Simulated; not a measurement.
Species: Rn13+. Configuration: [Xe] 4f14 5d5.

Calculated with a radial shooting solver on a logarithmic mesh with Libxc functionals: scalar-relativistic Kohn-Sham, r2SCAN, spin-unpolarised, spherical densities, finite nucleus; meta-GGA in the generalised Kohn-Sham scheme; Fermi nuclear charge, rms radius 5.6915 fm.

Energy parts (eV):
part                       energy
total                  -639422.87
kinetic                 732947.49
electron-nucleus      -1586787.28
Hartree                 225610.60
exchange-correlation    -11193.68

Orbitals (lengths in bohr, moments of r in powers of bohr):
orbital,occ.,eigenvalue (eV),<1/r>,<r^4>
1s,2,-98907.96,109.2,2.787e-07
2s,2,-18238.86,25.72,0.00003936
2p,6,-15504.20,22.18,0.00003379
3s,2,-4663.054,9.534,0.001396
3p,6,-3886.576,8.517,0.001596
3d,10,-3140.198,7.950,0.001229
4s,2,-1295.395,4.126,0.02933
4p,6,-1039.797,3.689,0.03960
4d,10,-757.2712,3.328,0.05128
4f,14,-449.8433,2.968,0.06756
5s,2,-426.3137,1.833,0.5520
5p,6,-347.7865,1.616,0.8405
5d,5,-256.1556,1.378,1.499
6s,0,-195.5432,0.9512,6.803
6p,0,-167.1258,0.8420,10.55

The highest occupied level is 5d at -256.16 eV. The density falls to 0.001 e/bohr^3 at r = 2.13 bohr.

The run behind this needed 0.18 s on one thread (processor not recorded).
